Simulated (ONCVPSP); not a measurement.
Scattering properties, ONCV potential for gold (Au)

* Element: Au
* Generator: ONCVPSP 4.0.1
* Type: optimised norm-conserving Vanderbilt (ONCV)
* Functional: PW91
* Relativity: scalar-relativistic
* Frozen core: [Kr] 4d10 4f14
* Valence charge: 19
* Reference configuration: 5s2 5p6 5d9 (charge +2)
* Partial waves: 5s: rc 1.00 bohr, ncon 3, nbas 6, qcut 5.6 1/bohr, 2 projectors, debl 0.6 Ha; 5p: rc 1.35 bohr, ncon 3, nbas 6, qcut 12.7 1/bohr, 2 projectors, debl 2 Ha; 5d: rc 2.30 bohr, ncon 3, nbas 7, qcut 7.1 1/bohr, 3 projectors, debl 2.8 Ha
* Local potential: polynomial inside 0.60 bohr (lpopt 5, dvloc0 4 Ha)
* Core correction: polynomial model core, fcfact 0.45

In the s channel the program set the typed energies aside and used -4.783, 0.250 Ha. In the p channel the program set the typed energies aside and used -2.991, 0.250 Ha.

The phase is arctan(r·R′/R) of the radial function R(r), unwrapped; energies in Ha, scanned from -6 to 5 Ha. A pole is an energy at which the radial function vanishes at the test radius. The pseudo phase is shifted by a multiple of π to meet the all-electron one at the reference energy, and phase errors are pseudo minus all-electron; the curves can meet again beyond the range given. Levels narrower than the energy grid can be missing from the lists of poles. n/a: not evaluated, since a narrow level or a reset projector energy made the automatic matching unsafe.

Question: For each channel, where are the poles, and over which energies does the pseudopotential scatter like the atom?

Answer:

```
channel  radius (bohr)  reference energy (Ha)  poles, all-electron  poles, pseudo  unbroken range about the reference energy with phases within 0.05 rad  phase error 1 Ha above the reference energy (rad)
      s           1.02                  -4.78                 1.25           1.25                                                        the whole range                                             +0.000
      p           1.37                  -2.99                -1.23          -1.23                                                        the whole range                                             -0.000
      d           2.34                  -1.01          -0.76, 3.34    -0.76, 3.34                                                                    n/a                                                n/a
```

Note: ghosts flagged at negative energy: s at -588.8 eV, p at -183.0 eV, d at -92.3 eV; no localised positive-energy state flagged. A true bound ghost makes a file unfit for plane-wave use.

Phases in the p channel:

| E (Ha) | all-electron | pseudo |
| --- | --- | --- |
| -5.96 | 1.034 | 1.035 |
| -5.68 | 0.969 | 0.969 |
| -5.40 | 0.880 | 0.880 |
| -5.12 | 0.754 | 0.755 |
| -4.84 | 0.571 | 0.572 |
| -4.56 | 0.301 | 0.302 |
| -4.28 | -0.065 | -0.065 |
| -4.00 | -0.462 | -0.462 |
| -3.72 | -0.789 | -0.789 |
| -3.44 | -1.018 | -1.018 |
| -3.16 | -1.173 | -1.173 |
| -2.88 | -1.282 | -1.282 |
| -2.60 | -1.361 | -1.361 |
| -2.32 | -1.422 | -1.422 |
| -2.04 | -1.471 | -1.471 |
| -1.76 | -1.511 | -1.511 |
| -1.48 | -1.544 | -1.544 |
| -1.20 | -1.574 | -1.574 |
| -0.92 | -1.601 | -1.601 |
| -0.64 | -1.625 | -1.625 |
| -0.36 | -1.648 | -1.648 |
| -0.08 | -1.670 | -1.670 |
| 0.20 | -1.692 | -1.692 |
| 0.48 | -1.714 | -1.714 |
| 0.76 | -1.737 | -1.737 |
| 1.04 | -1.761 | -1.761 |
| 1.32 | -1.787 | -1.787 |
| 1.60 | -1.815 | -1.815 |
| 1.88 | -1.846 | -1.846 |
| 2.16 | -1.882 | -1.882 |
| 2.44 | -1.923 | -1.924 |
| 2.72 | -1.973 | -1.974 |
| 3.00 | -2.035 | -2.035 |
| 3.28 | -2.112 | -2.112 |
| 3.56 | -2.212 | -2.213 |
| 3.84 | -2.345 | -2.346 |
| 4.12 | -2.525 | -2.527 |
| 4.40 | -2.763 | -2.767 |
| 4.68 | -3.056 | -3.062 |
| 4.96 | -3.367 | -3.374 |

Time and hardware: the ONCVPSP run behind this took 6.4 s on one thread (processor not recorded).
